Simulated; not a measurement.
# Nudged elastic band run: C$_{4}$H$_{12}$AlCl

Input file:

```yaml
crystal:
  periodic: [false, false, false]
  atoms:
    - { symbol: Al, position_ang: [-0.048815, 0.472053, -0.088719] }
    - { symbol: H, position_ang: [-0.168211, 0.877605, 1.453636] }
    - { symbol: C, position_ang: [1.731045, 0.472767, -0.965874] }
    - { symbol: H, position_ang: [1.822258, -0.422859, -1.582292] }
    - { symbol: H, position_ang: [1.747331, 1.297968, -1.682476] }
    - { symbol: C, position_ang: [2.953523, 0.585752, -0.039684] }
    - { symbol: H, position_ang: [3.886904, 0.605369, -0.597317] }
    - { symbol: H, position_ang: [2.917373, 1.490674, 0.561272] }
    - { symbol: H, position_ang: [3.00971, -0.252302, 0.650336] }
    - { symbol: C, position_ang: [-1.727057, 0.204638, -1.11276] }
    - { symbol: H, position_ang: [-2.372156, -0.472208, -0.55114] }
    - { symbol: H, position_ang: [-2.265346, 1.155568, -1.112758] }
    - { symbol: C, position_ang: [-1.590499, -0.297988, -2.559776] }
    - { symbol: H, position_ang: [-2.555942, -0.396011, -3.050341] }
    - { symbol: H, position_ang: [-0.99047, 0.377715, -3.163108] }
    - { symbol: H, position_ang: [-1.110258, -1.27201, -2.601406] }
    - { symbol: Cl, position_ang: [0.173425, -2.508637, 1.141444] }
    - { symbol: H, position_ang: [0.057584, -2.072095, 2.326165] }
basis:
  gaussian: { orbitals: "6-31G*" }
hamiltonian:
  xc: hf
neb:
  order_check: false
  images: 5
  f_tol: 0.05
  max_iterations: 60
  initial_path: linear
  final_atoms:
    - { symbol: Al, position_ang: [0.23968126, -0.91397812, -0.62059379] }
    - { symbol: H, position_ang: [-0.53702472, 1.41290486, 3.00691941] }
    - { symbol: C, position_ang: [1.89309837, -0.02142674, -1.21913381] }
    - { symbol: H, position_ang: [2.36841016, -0.68222913, -1.94852855] }
    - { symbol: H, position_ang: [1.62166938, 0.86987646, -1.78504003] }
    - { symbol: C, position_ang: [2.92182991, 0.34341737, -0.13258026] }
    - { symbol: H, position_ang: [3.81322309, 0.78963848, -0.56464718] }
    - { symbol: H, position_ang: [2.51652033, 1.05870663, 0.57835047] }
    - { symbol: H, position_ang: [3.23306147, -0.52967525, 0.43165089] }
    - { symbol: C, position_ang: [-1.5653665, -0.69880146, -1.3848426] }
    - { symbol: H, position_ang: [-1.9234659, -1.6844604, -1.68509325] }
    - { symbol: H, position_ang: [-2.23717254, -0.39870996, -0.57949544] }
    - { symbol: C, position_ang: [-1.699126, 0.2818571, -2.56282833] }
    - { symbol: H, position_ang: [-2.72340162, 0.33989862, -2.92074816] }
    - { symbol: H, position_ang: [-1.39850094, 1.28847836, -2.28488702] }
    - { symbol: H, position_ang: [-1.08075912, -0.01508007, -3.40574138] }
    - { symbol: Cl, position_ang: [0.40505234, -2.30247917, 0.98933728] }
    - { symbol: H, position_ang: [-0.37732998, 0.70806141, 3.11310376] }
```

Launched with:

```bash
$ dft run input.yaml --threads 2 --pin off --max-ram 3072MiB --backend cpu --events-out ev --progress --plain --runs-dir out
```

Output, in part (warnings, iteration lines, the closing report on the highest movable image, with atoms numbered from 0):

```
NEB end point (image 0): max|allowed force component| = 1.118e-2 eV/Å (the criterion of neb.relax_end_points is 1.000e-2)
NEB end point (image 6): max|allowed force component| = 2.219e-2 eV/Å (the criterion of neb.relax_end_points is 1.000e-2)
NEB iter   1: max|band force component| = 6.129e0 eV/Å  barrier→ = 7.1703 eV  barrier← = 8.7469 eV  Δτ_max = 0.2000 Å  (244 SCF iters)
NEB iter   2: max|band force component| = 5.646e0 eV/Å  barrier→ = 3.3276 eV  barrier← = 4.9042 eV  Δτ_max = 0.2000 Å  (150 SCF iters)
NEB iter   3: max|band force component| = 5.446e0 eV/Å  barrier→ = 1.7688 eV  barrier← = 3.3454 eV  Δτ_max = 0.1000 Å  (149 SCF iters)
NEB iter   4: max|band force component| = 4.050e0 eV/Å  barrier→ = 1.2874 eV  barrier← = 2.8640 eV  Δτ_max = 0.2000 Å  (148 SCF iters)
NEB iter   5: max|band force component| = 8.485e0 eV/Å  barrier→ = 0.6729 eV  barrier← = 2.2495 eV  Δτ_max = 0.1010 Å  (147 SCF iters)
NEB iter   6: max|band force component| = 2.401e0 eV/Å  barrier→ = 0.4310 eV  barrier← = 2.0076 eV  Δτ_max = 0.2000 Å  (147 SCF iters)
NEB iter   7: max|band force component| = 9.457e-1 eV/Å  barrier→ = 0.2810 eV  barrier← = 1.8576 eV  Δτ_max = 0.1952 Å  (147 SCF iters)
NEB iter   8: max|band force component| = 8.581e-1 eV/Å  barrier→ = 0.1562 eV  barrier← = 1.7328 eV  Δτ_max = 0.2000 Å  (148 SCF iters)
NEB iter   9: max|band force component| = 5.294e-1 eV/Å  barrier→ = 0.1241 eV  barrier← = 1.7007 eV  Δτ_max = 0.2000 Å  (146 SCF iters)
NEB iter  10: max|band force component| = 6.427e-1 eV/Å  barrier→ = 0.5353 eV  barrier← = 2.1119 eV  Δτ_max = 0.1020 Å  (148 SCF iters)
NEB iter  11: max|band force component| = 2.790e0 eV/Å  barrier→ = 0.2455 eV  barrier← = 1.8222 eV  CI = image 3  Δτ_max = 0.1007 Å  (150 SCF iters)
NEB iter  12: max|band force component| = 2.531e0 eV/Å  barrier→ = 0.3090 eV  barrier← = 1.8857 eV  CI = image 3  Δτ_max = 0.2000 Å  (150 SCF iters)
NEB iter  13: max|band force component| = 1.973e0 eV/Å  barrier→ = 0.4660 eV  barrier← = 2.0427 eV  CI = image 3  Δτ_max = 0.2000 Å  (149 SCF iters)
NEB iter  14: max|band force component| = 1.039e0 eV/Å  barrier→ = 0.8042 eV  barrier← = 2.3809 eV  CI = image 3  Δτ_max = 0.1088 Å  (143 SCF iters)
NEB iter  15: max|band force component| = 6.138e-1 eV/Å  barrier→ = 0.7330 eV  barrier← = 2.3096 eV  CI = image 3  Δτ_max = 0.0652 Å  (146 SCF iters)
NEB iter  16: max|band force component| = 1.640e-1 eV/Å  barrier→ = 0.7157 eV  barrier← = 2.2923 eV  CI = image 3  Δτ_max = 0.0393 Å  (143 SCF iters)
NEB iter  17: max|band force component| = 1.213e-1 eV/Å  barrier→ = 0.7085 eV  barrier← = 2.2851 eV  CI = image 3  Δτ_max = 0.0385 Å  (139 SCF iters)
NEB iter  18: max|band force component| = 1.522e-1 eV/Å  barrier→ = 0.7052 eV  barrier← = 2.2818 eV  CI = image 3  Δτ_max = 0.0193 Å  (138 SCF iters)
NEB iter  19: max|band force component| = 9.846e-2 eV/Å  barrier→ = 0.7036 eV  barrier← = 2.2803 eV  CI = image 3  Δτ_max = 0.0193 Å  (140 SCF iters)
NEB iter  20: max|band force component| = 6.542e-2 eV/Å  barrier→ = 0.7025 eV  barrier← = 2.2791 eV  CI = image 3  Δτ_max = 0.0319 Å  (141 SCF iters)
NEB iter  21: max|band force component| = 2.025e-2 eV/Å  barrier→ = 0.7018 eV  barrier← = 2.2784 eV  CI = image 3  Δτ_max = 0.0000 Å  (316 SCF iters)
Total energy: -23396.45175567 eV, -859.8037433363 hartree
Atom 0 at     0.026094     0.016587    -0.165400 Å, force    -0.001132    -0.005920     0.007098 eV/Å
Atom 1 at    -0.056865     0.764823     1.358784 Å, force     0.003260    -0.006608    -0.001593 eV/Å
Atom 2 at     1.814786     0.135792    -0.984596 Å, force     0.008177     0.013969    -0.001891 eV/Å
Atom 3 at     1.913379    -0.665460    -1.717375 Å, force    -0.001965    -0.013437     0.007126 eV/Å
Atom 4 at     1.831399     1.054706    -1.574613 Å, force     0.006656    -0.000114    -0.000518 eV/Å
Atom 5 at     3.026172     0.119906    -0.037308 Å, force     0.000582    -0.002003    -0.003318 eV/Å
Atom 6 at     3.960467     0.225115    -0.582240 Å, force    -0.002083     0.002070    -0.001408 eV/Å
Atom 7 at     2.980622     0.931177     0.683645 Å, force    -0.002424     0.006589     0.000716 eV/Å
Atom 8 at     3.081491    -0.807525     0.523438 Å, force    -0.000255    -0.002810    -0.001406 eV/Å
Atom 9 at    -1.731825    -0.141874    -1.052172 Å, force    -0.001252     0.004044    -0.012368 eV/Å
Atom 10 at    -2.110938    -1.150905    -0.895798 Å, force     0.005582    -0.005477    -0.002720 eV/Å
Atom 11 at    -2.439219     0.510808    -0.542409 Å, force    -0.016817     0.003484     0.001366 eV/Å
Atom 12 at    -1.735268     0.176510    -2.559689 Å, force     0.007122     0.001652     0.017330 eV/Å
Atom 13 at    -2.724700     0.055125    -2.992015 Å, force     0.000817     0.000050     0.002453 eV/Å
Atom 14 at    -1.423568     1.198965    -2.755933 Å, force    -0.000581     0.002935    -0.004489 eV/Å
Atom 15 at    -1.061430    -0.474441    -3.109582 Å, force    -0.004547    -0.004732    -0.003746 eV/Å
Atom 16 at     0.110722    -1.781912     1.654026 Å, force    -0.006189     0.000624    -0.010321 eV/Å
Atom 17 at     0.009079    -0.321397     1.774439 Å, force     0.005046     0.005683     0.007688 eV/Å
Dipole moment:    -0.032444     0.290435    -0.224090 e Å
```

The forces met the threshold. Neighbouring images differ by up to 2.2 eV, so the band resolves the path poorly. The order of the stationary point at the top wasn't checked. Another band between the same ends, with other settings, climbed to 0.121 eV only, so this may not be the lowest route. The orbitals stay closed-shell, which can raise the energy where a bond breaks towards radicals; this wasn't checked here.

Final band (atoms are numbered from 1 in the order of the input):

```tsv
image	path coordinate (Å)	energy (kJ/mol)	Al1–H2 (Å)	Cl17–H18 (Å)	Al1–Cl17 (Å)
0	0.00	0.0	1.60	1.27	3.23
1	1.30	0.8	1.60	1.27	3.31
2	2.59	4.1	1.60	1.27	3.15
3	3.89	67.7	1.70	1.47	2.56
4	5.38	-142.3	2.73	2.84	2.14
5	6.87	-152.3	3.79	3.64	2.13
6	8.36	-152.1	4.38	3.77	2.13
```

Time of the run: 4.7 min on 2 threads of Arm Neoverse V1, with other jobs on the host, peak memory 0.3 GiB.
